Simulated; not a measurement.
Species: Ge. Configuration: [Ar] 3d10 4s2 4p2. All-electron calculation, scalar-relativistic Kohn-Sham, PBE, spin-polarised, spherical densities, point nucleus; open shells are filled with parallel spins first. Program: a radial shooting solver on a logarithmic mesh with Libxc functionals.

Unscreened Slater integrals over Kohn-Sham orbitals (cm^-1). They are taken over the spin-up orbitals.

| integral | value |
|---|---|
| F0(4p,4p) | 70012 |
| F2(4p,4p) | 35566 |
| F0(4p,4s) | 79217 |
| G1(4p,4s) | 49478 |
| F0(4p,3d) | 93007 |
| F2(4p,3d) | 16213 |
| G1(4p,3d) | 5920.5 |
| G3(4p,3d) | 4993.6 |
| F0(4p,3p) | 93725 |
| F2(4p,3p) | 13730 |
| G0(4p,3p) | 3093.3 |
| G2(4p,3p) | 3500.2 |
| F0(4s,4s) | 93430 |
| F0(4s,3d) | 119960 |
| G2(4s,3d) | 11176 |
| F0(4s,3p) | 121400 |
| G1(4s,3p) | 6755.0 |
| F0(3d,3d) | 275890 |
| F2(3d,3d) | 128190 |
| F4(3d,3d) | 79866 |
| F0(3d,3p) | 289380 |
| F2(3d,3p) | 136920 |
| G1(3d,3p) | 167940 |
| G3(3d,3p) | 102560 |
| F0(3p,3p) | 306540 |
| F2(3p,3p) | 153150 |

Derived for the open shells (J is the average intra-shell exchange parameter used in DFT+U). 4p: J = F2/5 = 7113 cm^-1; in LS coupling 1D lies 6 F2/25 = 8536 cm^-1 above 3P.

The run behind this took 0.22 s of wall time on one thread (processor not recorded).
